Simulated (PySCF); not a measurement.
# Dipole response of Po²⁺ (polonium, charge +2)

[Xe] 4f14 5d10 6s2 6p2, high-spin 3P determinant. All numbers are calculated (PySCF 2.14, the spin-free X2C one-electron Hamiltonian (Gaussian nucleus), in aug-cc-pwCVTZ-DK3). Coupled (time-dependent) response in atomic units; α is the mean over directions.

```
method  mean α (bohr³)         α xx, yy, zz  C₆ (like pair)  S(−4)
  PBE0           16.36  15.11, 16.98, 16.98           129.4  55.62
```

S(−4) is the Cauchy moment in α(ω) = α(0) + S(−4) ω² + …

Spin-orbit coupling is absent.

α(iu) at PBE0:

```csv
u (hartree),α(iu) (bohr³)
0,16.36
0.0500,16.22
0.100,15.83
0.200,14.46
0.300,12.72
0.500,9.486
0.750,6.731
1.00,5.061
1.50,3.274
2.00,2.351
3.00,1.409
5.00,0.6689
```

A single London oscillator, α(iu) = α/(1 + u²/ω²), gives C₆ = (3/4) ω α². Matching the computed C₆ needs ω = 4 × 129.4 / (3 × 16.36²) = 0.645 hartree.

For an ion, C₆ is the dispersion term alone; charge-induced terms of lower order in 1/R come first.

The components differ because the open shell of this determinant is not spherical; for a pure term their mean is the scalar polarisability.

Spin-orbit coupling is strong in this species (close to jj coupling), so the high-spin LS determinant is a model state, not a physical level.
